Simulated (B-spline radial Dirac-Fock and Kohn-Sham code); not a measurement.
Cf: L2-M23M23 lines in intermediate coupling

System: the Cf atom in the configuration [Rn] 5f10 7s2.

Method: multi-electron Dirac-Fock with separately optimised hole states, Breit and Lamb-shift corrections added in first order. Computed with a B-spline atomic structure program. The two-hole levels come from diagonalising the Coulomb interaction among the jj configurations; intensities are independent-particle Coulomb rates. Kinetic energies are from the vacuum level. Electron correlation is not included. Open outer shells are spectators and are not coupled to the holes.

| kinetic energy (eV) | J | leading jj holes (weight) | leading LS term (weight) | intensity (%) |
| --- | --- | --- | --- | --- |
| 12281.7 | 0 | M2M2 (1.00) | ³P0 (0.66) | 29.8 |
| 13525.7 | 2 | M2M3 (1.00) | ¹D2 (0.67) | 47.3 |
| 13538.8 | 1 | M2M3 (1.00) | ³P1 (1.00) | 21.9 |
| 14741.6 | 0 | M3M3 (1.00) | ¹S0 (0.66) | 0.5 |
| 14768.2 | 2 | M3M3 (1.00) | ³P2 (0.67) | 0.4 |

The strongest line, by its leading LS label ¹D2, lies at 13525.7 eV. The mean weight of the leading component is 1.00 in jj and 0.73 in LS coupling, so jj labels describe these levels better.
